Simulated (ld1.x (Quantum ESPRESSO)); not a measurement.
# Debugging a pseudopotential input (uranium, ld1.x (Quantum ESPRESSO) 7.5)

Command:

```bash
ld1.x < U.in > U.out
```

Input:

```
&input
   title='U', zed=92., rel=1, dft='PZ', iswitch=3, isic=1,
   config='[Rn] 5f3 6d1 7s1 7p0',
   nld=4, rlderiv=3.70, eminld=-6.0, emaxld=5.0, deld=0.02
 /
 &inputp
   pseudotype=3, lpaw=.true., tm=.true., lloc=-2, rcloc=2.50,
   nlcc=.true., new_core_ps=.true., rcore=1.55,
   which_augfun='BESSEL', rmatch_augfun=1.25,
   file_pseudopw='U.UPF', file_wfcaegen='ae.wfc', file_wfcncgen='nc.wfc', file_beta='beta', file_chi='chi', file_wfcusgen='us.wfc'
 /
8
6S  1  0   2.00   0.00  1.85  2.15  0.0
7S  2  0   1.00   0.00  1.85  2.15  0.0
6P  2  1   6.00   0.00  2.50  3.40  0.0
7P  3  1   0.00   0.00  2.50  3.40  0.0
6D  3  2   1.00   0.00  2.20  2.45  0.0
6D  3  2   0.00   1.65  2.20  2.45  0.0
5F  4  3   3.00   0.00  1.30  1.70  0.0
5F  4  3   0.00   3.00  1.30  1.70  0.0
 &test
   configts(1)='5f3 6s2 6p6 6d1 7s1 7p0'
 /
```

This is an input that runs to its end, with one change: self-interaction correction asked for in a generation. The unchanged file is no sound one. The ghost test of this file was not conclusive. Its overlap operator is not positive definite in a basis up to 400 Ry (lowest eigenvalue p -0.22), so the file is unfit for use: the generalised eigenproblem breaks down once the basis is large enough, and its test numbers describe a broken file.

Problem. How does the run end?

Solution. The program refuses the input: "ld1_readin: SIC available with all-electron only".

```
Program LD1 v.7.5

 %%%%%%%%%%%%%%%%%%%%%%%%%%%%%%%%%%%%%%%%%%%%%%%%%%%%%%%%%%%%%%%%%%%%%%%%%%%%%%
     Error in routine ld1_readin (1):
     SIC available with all-electron only
 %%%%%%%%%%%%%%%%%%%%%%%%%%%%%%%%%%%%%%%%%%%%%%%%%%%%%%%%%%%%%%%%%%%%%%%%%%%%%%

     stopping ...
```
